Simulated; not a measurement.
Values are calculated unless marked as measured or tabulated.
Ba3+, 53 electrons, occupied as [Kr] 4d10 5s2 5p5. Code: a radial shooting solver on a logarithmic mesh with Libxc functionals. Model: scalar-relativistic Kohn-Sham, AM05, spin-unpolarised, spherical densities, point nucleus.

Normalised radial functions P(r) = r R(r), r in bohr:

```
   r/bohr * 4s (the largest magnitude, 1.44, reaches the edge; | marks zero)
 0.001355                             | *
 0.001792                             | *
 0.002372                             |  *
 0.003138                             |   *
 0.004152                             |   *
 0.005494                             |    *
 0.007211                             |     *
 0.009541                             |     *
  0.01262                             |     *
   0.0167                             |     *
   0.0221                             |   *
  0.02924                             |*
  0.03869                          *  |
  0.05079                      *      |
   0.0672                   *         |
  0.08891                    *        |
   0.1176                           * |
   0.1557                             |       *
   0.2059                             |              *
   0.2725                             |           *
   0.3577                           * |
   0.4732         *                   |
   0.6262  *                          |
   0.8285        *                    |
    1.096                   *         |
     1.45                          *  |
    1.919                            *|
    2.519                             *
    3.333                             *
     4.41                             *
    5.835                             *
```

4s: eigenvalue -269.05 eV, 3 radial nodes at r = 0.0317, 0.126, 0.345 bohr, <r> = 0.674 bohr, 90 % of the charge inside 0.969 bohr.

Time and hardware: the run behind this took 0.17 s of wall time on one thread (processor not recorded).
